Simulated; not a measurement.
The numbers below are computed, except where a source is named.
Hg II, 79 electrons, occupied as [Xe] 4f14 5d10 6s1 (the NIST ground configuration).

Code: a radial shooting solver on a logarithmic mesh with Libxc functionals. Model: Dirac Kohn-Sham, exchange-only LDA, spin-unpolarised, spherical densities, finite nucleus; Fermi nuclear charge, rms radius 5.4648 fm.

Energy parts (eV):
part                   energy
total              -534372.82
kinetic             616051.44
electron-nucleus  -1347688.73
Hartree             206899.84
exchange             -9635.37

Orbitals (lengths in bohr, moments of r in powers of bohr; <r^-3> diverges for s and p1/2):
orbital  occ.  eigenvalue (eV)   <1/r>  <r^-3>      <r^2>  small-component weight
1s1/2       2        -82936.26   97.42       -  0.0003815                9.24e-02
2s1/2       2        -14695.28   24.00       -   0.005748                2.12e-02
2p1/2       2        -14108.90   23.97       -   0.004056                2.13e-02
2p3/2       4        -12163.47   19.41   21420   0.005242                1.89e-02
3s1/2       2        -3492.043   8.805       -    0.03731                7.10e-03
3p1/2       2        -3226.107   8.725       -    0.03396                7.06e-03
3p3/2       4        -2795.324   7.532    5004    0.04035                6.35e-03
3d3/2       4        -2351.447   7.434   876.0    0.03088                6.24e-03
3d5/2       6        -2259.059   7.164   722.8    0.03262                6.05e-03
4s1/2       2        -772.7128   3.734       -     0.1803                2.42e-03
4p1/2       2        -658.5198   3.627       -     0.1835                2.33e-03
4p3/2       4        -554.2589   3.210    1214     0.2159                2.06e-03
4d3/2       4        -366.7458   3.011   191.3     0.2267                1.86e-03
4d5/2       6        -347.3064   2.915   154.2     0.2382                1.79e-03
5s1/2       2        -125.7048   1.527       -     0.9131                6.27e-04
4f5/2       6        -105.7263   2.552   32.70     0.2776                1.42e-03
4f7/2       8        -101.5328   2.516   31.03     0.2856                1.39e-03
5p1/2       2         -87.8485   1.401       -      1.066                5.41e-04
5p3/2       4         -69.4025   1.246   210.5      1.295                4.54e-04
5d3/2       4         -18.7921  0.9172   19.14      2.466                2.55e-04
5d5/2       6         -16.9189  0.8768   14.73      2.698                2.35e-04
6s1/2       1         -13.9179  0.5039       -      7.242                7.90e-05

The highest occupied level is 6s1/2 at -13.918 eV. The density falls to 0.001 e/bohr^3 at r = 3.92 bohr.

Timing: the run behind this took 0.16 s of wall time on one thread (processor not recorded).
